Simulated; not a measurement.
Rf IV, configuration [Rn] 5f14 7s1. All-electron calculation, scalar-relativistic Kohn-Sham, PBEsol, spin-polarised, spherical densities, finite nucleus; open shells are filled with parallel spins first (spin-orbit coupling, left out, can overturn this in heavy ions); Fermi nuclear charge, rms radius 5.95 fm (estimated from 0.836 A^(1/3) + 0.57 fm). Program: a radial shooting solver on a logarithmic mesh with Libxc functionals.

Local quantities along the radius. ELF = 1/(1 + alpha^2) is the electron localisation function; alpha = (tau - tau_W)/tau_unif compares the Pauli kinetic energy density with that of the uniform gas (summed over spins). tau is taken from the large components.

```
   r/bohr * ELF (the largest magnitude, 1, reaches the edge; | marks zero)
0.0005625 |                                                      *
  0.00066 |                                                      *
0.0007684 |                                                      *
0.0008945 |                                                      *
  0.00105 |                                                      *
 0.001222 |                                                      *
 0.001434 |                                                      *
  0.00167 |                                                      *
 0.001944 |                                                      *
 0.002281 |                                                      *
 0.002655 |                                                      *
 0.003091 |                                                      *
 0.003628 |                                                      *
 0.004223 |                                                     *
 0.004916 |                                                     *
 0.005769 |                                                    *
 0.006716 |                                                  *
 0.007882 |                                               *
 0.009176 |                                        *
  0.01068 |                               *
  0.01254 |                       *
  0.01459 |                  *
  0.01699 |                  *
  0.01994 |                      *
  0.02321 |                              *
  0.02702 |                                    *
  0.03171 |                                        *
  0.03691 |                                        *
  0.04332 |                                   *
  0.05043 |                          *
  0.05871 |                   *
  0.06889 |                    *
   0.0802 |                           *
  0.09337 |                                   *
   0.1096 |                                     *
   0.1276 |                                *
   0.1497 |                    *
   0.1743 |                 *
   0.2029 |                          *
   0.2381 |                                    *
   0.2771 |                                      *
   0.3226 |                               *
   0.3786 |                  *
   0.4408 |                *
   0.5131 |                          *
   0.6022 |                                  *
    0.701 |                                 *
   0.8227 |                            *
   0.9577 |                         *
    1.115 |                          *
    1.308 |                           *
    1.523 |                          *
    1.773 |                    *
    2.081 |             *
    2.422 |          *
     2.82 |               *
    3.309 |                            *
    3.853 |                                        *
    4.521 |                                               *
    5.263 |                                                  *
    6.128 |                                                  *
    7.191 |                                                *
```

On this mesh the ELF has minima near r = 0.017, 0.059, 0.17, 0.44, 0.96, 2.4 bohr, which separate the shells, and maxima near 0.032 (0.74), 0.11 (0.70), 0.28 (0.70), 0.60 (0.64), 1.3 (0.51).

The calculation behind this took 0.48 s of wall time on one thread of Arm Neoverse N1. The host was shared with other jobs, which can slow a run.
